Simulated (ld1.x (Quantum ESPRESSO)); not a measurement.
# Pu (Z = 94): TM semilocal pseudisation with PBE, scalar-relativistic reference atom.

ld1.x (Quantum ESPRESSO) 7.5 input, shortened:

```
&input
   title='Pu', zed=94., rel=1, dft='PBE', iswitch=3,
   config='[Rn] 5f5 6d0 7s0 7p0'
 /
 &inputp
   pseudotype=1, tm=.true., lloc=3,
   nlcc=.false.
 /
4
7S  1  0   0.00   0.00  3.36  3.36  0.0
7P  2  1   0.00   0.00  4.14  4.14  0.0
6D  3  2   0.00   0.00  4.42  4.42  0.0
5F  4  3   5.00   0.00  1.82  1.82  0.0
 &test
   configts(1)='5f5 6d0 7s0 7p0'
 /
```

Calculated quality:

```
Cutoffs needed      : 90 Ry and 100 Ry (the cutoffs (Ry, on a coarse ladder) from which the occupation-weighted sum of valence levels, in a spherical-Bessel basis at the reference potential, stays within 10 and 1 mRy of its value at 400 Ry)
Ghost test          : no extra level below or beside the all-electron valence levels (s, p, d, f tested); the semilocal form is local in each channel, so this says nothing of the separable form that plane-wave codes build from it (spherical-Bessel basis up to 400 Ry, 20 bohr box)
Configuration tests : 2 of 7 tests not solved or not reliable; not counted: 5f6 6d0 7s0 7p2 (solver errors, printed error -9.4 eV); 5f6 6d0 7s1 7p1 (solver errors, printed error -2.6 eV)
```

Generation and tests took about 2.6 s on one core of a shared server CPU.
